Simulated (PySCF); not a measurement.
A PySCF script (with the pyscf-properties extension) for the NMR shieldings of `C[O][AlH][C@H]1C=C[CH2][GeH2]1`, C5H11AlGeO, on a GFN2-xTB geometry:

```python
import basis_set_exchange as bse
import numpy as np
from pyscf import gto, dft
from pyscf.prop import nmr

atoms = """
C    -3.449717    0.761379    0.101337
O    -2.232880    0.296356   -0.408502
Al   -0.815595   -0.235916   -1.054466
C     0.499927   -1.451327   -0.102298
C     1.568215   -1.285413   -1.112358
C     2.200485   -0.107155   -1.178328
C     1.827198    0.922740   -0.167614
Ge    1.134076   -0.201166    1.306290
H    -3.651771    0.298084    1.069375
H    -3.411134    1.845727    0.226617
H    -4.260290    0.514003   -0.588241
H    -0.387016    0.279274   -2.427653
H     0.305084   -2.486294    0.174746
H     1.786850   -2.088329   -1.802849
H     2.960620    0.108385   -1.913746
H     0.943607    1.489063   -0.533415
H     2.621155    1.641802    0.020848
H     2.218991   -0.771970    2.211738
H     0.132393    0.480009    2.216550
"""
names = dict.fromkeys(["C", "O", "Al", "Ge", "H"], "pcSseg-1")
basis = {el: gto.basis.parse(bse.get_basis(n, elements=[el], fmt="nwchem")) for el, n in names.items()}
mol = gto.M(atom=atoms, basis=basis, charge=0, verbose=0)
mf = dft.RKS(mol, xc="PBE0")
mf.grids.level = 2
mf.grids.alignment = dft.numint.BLKSIZE   # the property module wants whole blocks of grid points
mf.conv_tol = 1e-9
mf.kernel()

calc = nmr.RKS(mf)   # GIAO
C = mf.mo_coeff
Co = C[:, mf.mo_occ > 0]
resp = mf.gen_response(singlet=True, hermi=2)
def vind(x):   # induced exchange potential for any number of trial vectors
    d = np.einsum("pi,xij,qj->xpq", C, 2 * x.reshape(-1, C.shape[1], Co.shape[1]), Co, optimize=True)
    return np.einsum("xpq,pi,qj->xij", resp(d - d.transpose(0, 2, 1)), C, Co, optimize=True).ravel()
mo1, _ = nmr.rhf.solve_mo1(calc, with_cphf=vind)
sigma = calc.kernel(mo1)
for i, s in enumerate(sigma):   # ppm
    w = np.linalg.eigvalsh((s + s.T) / 2)
    print("%2d %-2s iso %8.1f  s11 %8.1f  s22 %8.1f  s33 %8.1f" % (i, mol.atom_pure_symbol(i), w.mean(), *w))
```

Task: What are the results?

Result: 
```
 0 C  iso    130.2  s11    102.0  s22    104.4  s33    184.3
 1 O  iso    268.1  s11    225.6  s22    251.3  s33    327.5
 2 Al iso    421.2  s11    370.8  s22    410.6  s33    482.3
 3 C  iso    161.3  s11    135.4  s22    167.5  s33    180.9
 4 C  iso     42.9  s11    -66.1  s22     42.7  s33    152.2
 5 C  iso     59.9  s11    -50.0  s22     74.8  s33    155.0
 6 C  iso    166.3  s11    146.5  s22    170.4  s33    182.0
 7 Ge iso   1368.0  s11   1128.3  s22   1433.6  s33   1542.2
 8 H  iso     27.2  s11     22.7  s22     25.2  s33     33.8
 9 H  iso     27.3  s11     22.8  s22     25.0  s33     34.0
10 H  iso     27.3  s11     22.7  s22     24.8  s33     34.3
11 H  iso     28.2  s11     23.8  s22     26.4  s33     34.2
12 H  iso     29.9  s11     25.5  s22     26.7  s33     37.7
13 H  iso     25.3  s11     23.3  s22     25.7  s33     27.0
14 H  iso     25.5  s11     23.0  s22     25.4  s33     28.2
15 H  iso     30.9  s11     27.1  s22     28.6  s33     36.9
16 H  iso     29.7  s11     24.8  s22     26.4  s33     37.9
17 H  iso     26.9  s11     20.5  s22     21.3  s33     39.0
18 H  iso     26.6  s11     20.0  s22     21.9  s33     37.9
```

These numbers come from an equivalent density-fitted implementation of the same equations, which agrees with the script to about 0.01 ppm for H and up to a few tenths of a ppm for heavy atoms, so last digits may differ.

Relativistic effects, spin–orbit coupling among them, are left out; they matter for Ge and for the light atoms bonded to it.

Size and cost of the density-fitted run: 222 basis functions, 92 s wall time on 1 thread of an Arm Neoverse N1, shared host; peak memory 1.1 GiB.
